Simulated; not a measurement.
Total energies of trans-Pt(CN)2(AsH3)2 (C2H6As2N2Pt) from the program at PBE0-D4/def2-TZVP, gas phase (1 Eh = 27.2114 eV = 2625.5 kJ/mol). The reference geometry is relaxed at r2SCAN-D4/def2-SVP.

| state | geometry | energy (Eh) |
| --- | --- | --- |
| charge 0 singlet | reference | -4779.77164 |
| charge 1 doublet | reference | -4779.42600 |
| charge 1 doublet | relaxed at r2SCAN-D4/def2-SVP | -4779.42942 |
| charge 0 triplet | relaxed at r2SCAN-D4/def2-SVP | -4779.67324 |
| free Pt atom (triplet) | – | -119.25494 |
| free C atom (triplet) | – | -37.80537 |
| free N atom (quartet) | – | -54.54382 |
| free As atom (quartet) | – | -2235.53903 |
| free H atom (doublet) | – | -0.50104 |

In the def2 sets Pt takes a core potential; there is no spin–orbit coupling.

Question: Work out the vertical ionisation energy to the doublet.

Answer: E(charge 1 doublet) − E(charge 0 singlet) = -4779.42600 − (-4779.77164) = 0.34564 Eh = 9.41 eV. For comparison, −ε of the highest occupied level is 7.70 eV at this level, 1.71 eV less.

Question: How much does the charge 1 doublet relax, and what is the adiabatic ionisation energy?

Answer: Relaxation: -4779.42600 − (-4779.42942) = 0.00342 Eh = 0.09 eV. Adiabatic ionisation energy: 0.34222 Eh = 9.31 eV, without zero-point energy. 

Question: Which of the charge 0 states is lowest, and how far above it are the others?

Answer: The singlet. triplet: -4779.67324 − (-4779.77164) = 0.09840 Eh = 258.3 kJ/mol.

Question: What is the binding energy per atom against free atoms?

Answer: Atoms: 1 × (-119.25494) + 2 × (-37.80537) + 2 × (-54.54382) + 2 × (-2235.53903) + 6 × (-0.50104) = -4778.03762 Eh. Binding: -4778.03762 − (-4779.77164) = 1.73402 Eh = 47.19 eV, or 3.63 eV for each of 13 atoms (no zero-point energy, no counterpoise term).

Timing: 4 timed runs behind this (PBE0-D4/def2-TZVP single point; inputs of 13 atoms) took 16 to 43 s of wall time each, on 4 threads of Arm Neoverse V1. Launch command: `dft run in.yaml --threads 4 --pin off --events-out ev --progress --plain --max-ram 8704MiB`. The hosts were shared, so the times are rough. The program was a development build.
